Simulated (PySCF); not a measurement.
Method: PySCF with PBE-D3(BJ)/def2-TZVP. Isolated molecules, 0 K electronic values unless said otherwise. 

Reference species (SMILES): `O=C1CC1` (neutral, multiplicity 1).

The HOMO–LUMO gap is 3.36 eV and the S1 oscillator strength is 0.000.

Changed species: `C#COC`.

**Question.** Predict the effect on the HOMO–LUMO gap and S1 oscillator strength.

**Answer.** the HOMO–LUMO gap rises by 2.47 eV, to 5.83 eV; the S1 oscillator strength hardly moves.
